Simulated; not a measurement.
Basis-set series for C₂H₈BN (`BN(C)C`). The species carries charge 0 and has multiplicity 1. The structure was optimised at the PBE0-D4/def2-TZVP level.

```xyz
12

B    -0.990    0.170   -1.219
N    -0.122    0.021   -0.151
C    -0.512    0.226    1.226
C     1.265   -0.355   -0.298
H    -0.582   -0.020   -2.329
H    -2.126    0.485   -1.004
H    -0.361   -0.687    1.814
H    -1.562    0.506    1.275
H     0.088    1.019    1.688
H     1.476   -1.288    0.238
H     1.501   -0.494   -1.352
H     1.925    0.418    0.112
```

| functional | basis | functions | energy (Eh) | HOMO (eV) | LUMO (eV) |
| --- | --- | --- | --- | --- | --- |
| PBE0-D4 | def2-SVP | 96 | -160.33345 | -7.40 | 0.48 |
| PBE0-D4 | def2-QZVPP | 468 | -160.51896 | -7.44 | 0.05 |
| ωB97M-V | def2-SVP | 96 | -160.42857 | -9.70 | 2.48 |
| ωB97M-V | def2-QZVPP | 468 | -160.62496 | -9.75 | 1.51 |

(1) Give the rows for def2-TZVPP. (Estimate.)

Results:

(1) The program gave:
```csv
functional,basis,functions,energy (Eh),HOMO (eV),LUMO (eV)
PBE0-D4,def2-TZVPP,236,-160.50936,-7.44,0.17
ωB97M-V,def2-TZVPP,236,-160.61555,-9.75,1.90
```

Positive LUMOs are unbound and depend on the basis.

Wall-clock times of runs on this molecule (12 atoms): PBE0-D4/def2-SVP single point, 2.2 s; wB97M-V/def2-SVP single point, 9.5 s; PBE0-D4/def2-QZVPP single point, 18 s; wB97M-V/def2-TZVPP single point, 23 s; PBE0-D4/def2-TZVP relaxation, 36 s; PBE0-D4/def2-TZVP vibrational analysis, 5 min. They ran on 2 threads (processor not recorded). The program was a development build.
